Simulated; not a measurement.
Reaction (formal exchange of groups at the Si–S bond): `F[Si](S)(Cl)Cl` + `[GeH3][c]1ccccc1` → `F[Si](Cl)(Cl)[GeH3]` + `Sc1ccccc1`

Program: an electronic-structure code. Geometries: PBE0-D4/def2-TZVP. ΔE: electronic, gas phase. CBS: MP2 limit from def2 TZ/QZ plus the TZ coupled-cluster correction, frozen cores. This one scheme is used for every species. DFT in def2-TZVPP. For Ge outer-core shells are correlated without core-valence functions, which leaves a few kJ/mol of doubt a bond. Scalar relativity is left out up to krypton. Each species was taken in one conformer, which may not be the lowest.

```json
{"level": "revPBE-D4", "ΔE (kcal/mol)": "13.8", "difference from CCSD(T)/CBS": "-3.9"}
{"level": "r2SCAN0-D4", "ΔE (kcal/mol)": "16.4", "difference from CCSD(T)/CBS": "-1.3"}
{"level": "ωB97M-V", "ΔE (kcal/mol)": "17.3", "difference from CCSD(T)/CBS": "-0.4"}
{"level": "BLYP", "ΔE (kcal/mol)": "13.1", "difference from CCSD(T)/CBS": "-4.6"}
{"level": "r2SCAN", "ΔE (kcal/mol)": "15.3", "difference from CCSD(T)/CBS": "-2.4"}
{"level": "BHLYP", "ΔE (kcal/mol)": "16.6", "difference from CCSD(T)/CBS": "-1.1"}
{"level": "HF/def2-SVP", "ΔE (kcal/mol)": "18.8", "difference from CCSD(T)/CBS": "1.1"}
{"level": "MP2/def2-TZVPP", "ΔE (kcal/mol)": "19.5", "difference from CCSD(T)/CBS": "1.8"}
{"level": "SCS-MP2/def2-TZVPP", "ΔE (kcal/mol)": "19.0", "difference from CCSD(T)/CBS": "1.3"}
{"level": "SCS-MP2/def2-QZVPP", "ΔE (kcal/mol)": "18.8", "difference from CCSD(T)/CBS": "1.1"}
{"level": "CCSD(T)/CBS", "ΔE (kcal/mol)": "17.7", "difference from CCSD(T)/CBS": "0"}
```

Largest T1 diagnostic among the species: 0.011.

At CCSD(T), def2-SVP lies −1.0 kcal/mol from the extrapolated value and def2-TZVPP +0.5 kcal/mol. From PBE to PBE0 (25 % exact exchange), in def2-TZVPP and without D4, ΔE moves by +1.9 kcal/mol. Leaving LDA and LC-ωPBE aside and taking each functional with its dispersion term where it has one, the values, not all of them listed here, spread over 4.3 kcal/mol, from PBE-D4 to PBE-QIDH.

CCSD(T)/CBS has its own doubt, a few kJ/mol and more with outer-core shells, so smaller differences from it don't rank the levels.

Wall times of runs on species here (6 to 15 atoms): PBE-D4/def2-TZVPP single point (4 runs), 2.5 to 7 s each on 2 to 4 threads, plus one NVIDIA H100 GPU for 2 of the runs; LC-wPBE/def2-TZVPP single point (3 runs), 2.2 to 7 s each on 2 threads, plus one NVIDIA H100 GPU for 2 of the runs; CCSD(T)/def2-TZVPP single point (4 runs), 4.5 s to 3.1 min each on 2 to 4 threads, plus one NVIDIA H100 GPU for 3 of the runs; PBE0-D4/def2-TZVP vibrational analysis (3 runs), 2.1 to 3.5 min each on 2 to 4 threads, plus one NVIDIA H100 GPU for 2 of the runs. They ran on AMD EPYC 7R13 or Arm Neoverse V2 (where recorded). Some hosts and some GPUs were shared, so the times are rough. The program was a development build.
